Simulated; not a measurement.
Program: an electronic-structure code. Geometries: PBE0-D4/def2-TZVP. ΔE: electronic, gas phase. CBS: MP2 limit from def2 TZ/QZ plus the TZ coupled-cluster correction, frozen cores. Functionals use def2-TZVPP. HSE06 is defined as in plane-wave codes. For Ge outer-core shells are correlated without core-valence functions, which leaves a few kJ/mol of doubt a bond. Scalar relativity is left out up to krypton. Each species was taken in one conformer, which may not be the lowest.

Consider the ligand exchange at a Ge–O bond: `CC[O][GeH3]` + `C=C[SiH2]S` → `C=C[SiH2][S][GeH3]` + `CCO`.

Task: Is it downhill or uphill in electronic energy at CCSD(T)/CBS, and by how much? (An estimate is asked.)

Result: the program gave: Downhill: ΔE = -0.31 eV.

Task: What do these levels give: PBE-D4, revPBE-D4, B97M-V, HSE06-D4, CAM-B3LYP-D4, B2PLYP, r2SCAN0, CCSD(T)/def2-SVP, HF/def2-TZVPP, MP2/def2-TZVPP, CCSD/def2-TZVPP, MP2/CBS(def2)? (Best estimate.)

Result: The calculation gave: PBE-D4 -0.36, revPBE-D4 -0.37, B97M-V -0.25, HSE06-D4 -0.38, CAM-B3LYP-D4 -0.22, B2PLYP -0.21, r2SCAN0 -0.32, CCSD(T)/def2-SVP -0.19, HF/def2-TZVPP -0.13, MP2/def2-TZVPP -0.30, CCSD/def2-TZVPP -0.24, MP2/CBS(def2) -0.34 eV.

Largest T1 diagnostic among the species: 0.012.

The D4 term adds −0.10 eV with B3LYP and −0.05 eV with PBE0; it sums over pairs of atoms, weighted by their polarisabilities, and B3LYP, whose exchange is more repulsive, gets the larger term. In def2-TZVPP, CCSD(T) changes the Hartree–Fock value by −0.13 eV (the triples alone add −0.02 eV) and MP2 changes it by −0.17 eV. From BLYP to BHLYP (50 % exact exchange), in def2-TZVPP and without D4, ΔE moves by −0.04 eV.

B3LYP here is the variant with VWN-RPA as its local correlation; programs differ in this.

Wall-clock times of runs on species here (9 to 13 atoms): revPBE-D4/def2-TZVPP single point (4 runs), 1.8 to 3.1 s each on 2 to 4 threads, plus one NVIDIA H100 GPU for one of the runs; PBE0-D4/def2-TZVP vibrational analysis (4 runs), 61 s to 3.6 min each on 2 to 4 threads, plus one NVIDIA H100 GPU for one of the runs. The processor was Arm Neoverse V1 (where recorded). Some hosts and some GPUs were shared with other jobs. The program was a development build.
